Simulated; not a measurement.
The structure below was handed to an optimiser as a first guess. [AlCl4]−, start shape: square pyramidal with the centre at the apex.

```xyz
5

Al     0.0000     0.0000     0.7813
Cl     2.0943     0.0000    -0.1953
Cl     0.0000     2.0943    -0.1953
Cl    -2.0943     0.0000    -0.1953
Cl     0.0000    -2.0943    -0.1953
```
Charge -1, spin multiplicity 1.

Calculation: PBE0/def2-TZVPD, restricted.

After 6 energy evaluations the energy has fallen by 66.5 kcal/mol and the intended bonds are there, in a shape that is square planar. The end point (D4h): first-order saddle, 96i cm⁻¹. The lowest imaginary mode moves mainly Cl2, Cl3, Cl4, Cl5.
Displaced along the imaginary mode, the structure relaxes by a further 41.0 kcal/mol and now the bonds are those of the previous point, in a shape that is tetrahedral (now against before: Al–Cl 2.16 against 2.21 Å; sorted bond angles differing by up to 71°). The end point (Td): minimum.

Final distances Al1–Cl2 2.157 Å, Al1–Cl3 2.157 Å, Al1–Cl4 2.157 Å, Al1–Cl5 2.157 Å; angles at Al1 109, 109, 109, 109, 109, 109°.

Bonds are judged by distance (1.2 times the sum of covalent radii, 1.32 for bridging hydrogen, 1.5 where pieces are held stiffly; atoms across a flat four-ring of two O, N, S or halogen bridges, and doubly bridged s-block atoms, are not joined).
